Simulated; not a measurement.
Ionisation ladder of terbium, from Tb XXIII to Tb XLIV. Each ion is in the ground configuration listed by NIST, and IE = E(next ion) - E(this ion). Calculated with a radial shooting solver on a logarithmic mesh with Libxc functionals: non-relativistic Kohn-Sham, PBE, spin-polarised, spherical densities, point nucleus; open shells are filled with parallel spins first (spin-orbit coupling, left out, can overturn this in heavy ions); relativity is left out, which matters for an element this heavy.

\begin{tabular}{lrrrrrrr}
species & configuration & IE, Delta-SCF (eV) & -e(HOMO) (eV) & HOMO & IE, NIST (eV) & kind & error (eV) \\ \hline
Tb XXIII & [Kr] 4d7 & 735.90 & 716.20 & 4d down & 732 & theory & +3.9 \\
Tb XXIV & [Kr] 4d6 & 775.55 & 755.67 & 4d down & 772 & theory & +3.6 \\
Tb XXV & [Kr] 4d5 & 826.54 & 805.88 & 4d up & 816 & theory & +10.5 \\
Tb XXVI & [Kr] 4d4 & 868.18 & 847.28 & 4d up & 866 & theory & +2.2 \\
Tb XXVII & [Kr] 4d3 & 910.29 & 889.16 & 4d up & 909 & theory & +1.3 \\
Tb XXVIII & [Kr] 4d2 & 952.81 & 931.48 & 4d up & 954 & theory & -1.2 \\
Tb XXIX & [Kr] 4d1 & 995.70 & 974.20 & 4d up & 997 & theory & -1.3 \\
Tb XXX & [Kr] & 1158.9 & 1137.6 & 4p & 1165 & theory & -6.1 \\
Tb XXXI & [Ar] 3d10 4s2 4p5 & 1201.2 & 1180.1 & 4p down & 1208 & theory & -6.8 \\
Tb XXXII & [Ar] 3d10 4s2 4p4 & 1243.2 & 1222.3 & 4p down & 1256 & theory & -12.8 \\
Tb XXXIII & [Ar] 3d10 4s2 4p3 & 1298.0 & 1276.1 & 4p up & 1301 & theory & -3.0 \\
Tb XXXIV & [Ar] 3d10 4s2 4p2 & 1341.7 & 1319.9 & 4p up & 1393 & theory & -51.3 \\
Tb XXXV & [Ar] 3d10 4s2 4p1 & 1385.0 & 1363.5 & 4p up & 1443 & theory & -58.0 \\
Tb XXXVI & [Ar] 3d10 4s2 & 1495.5 & 1474.2 & 4s & 1559 & theory & -63.5 \\
Tb XXXVII & [Ar] 3d10 4s1 & 1543.7 & 1522.2 & 4s up & 1610 & semi-emp. & -66.7 \\
Tb XXXVIII & [Ar] 3d10 & 2764.4 & 2712.4 & 3d & 2750 & theory & +14.4 \\
Tb XXXIX & [Ar] 3d9 & 2869.0 & 2816.5 & 3d down & 2852 & theory & +17.0 \\
Tb XL & [Ar] 3d8 & 2974.7 & 2921.7 & 3d down & 2961 & theory & +13.7 \\
Tb XLI & [Ar] 3d7 & 3081.2 & 3027.8 & 3d down & 3078 & theory & +3.2 \\
Tb XLII & [Ar] 3d6 & 3188.5 & 3134.8 & 3d down & 3189 & theory & -0.5 \\
Tb XLIII & [Ar] 3d5 & 3328.5 & 3272.6 & 3d up & 3300 & theory & +28.5 \\
Tb XLIV & [Ar] 3d4 & 3440.9 & 3384.5 & 3d up & 3458 & theory & -17.1 \\
\end{tabular}

Reference values: NIST Atomic Spectra Database (exp. = measured, semi-emp. = semi-empirical, theory = theoretical value adopted there). Errors are taken from the NIST values before rounding. The ionisation energy per charge of the ion left behind rises most, in proportion, at Tb XXXVIII ([Ar] 3d10), from 41.723 to 72.746 eV. Relativity is left out here, which matters for elements this heavy. Open shells are spherical and high-spin; term and fine-structure splittings are not resolved.

Timing: 23 timed runs behind this took 0.09 to 0.19 s of wall time each (median 0.13 s), on one thread (processor not recorded).
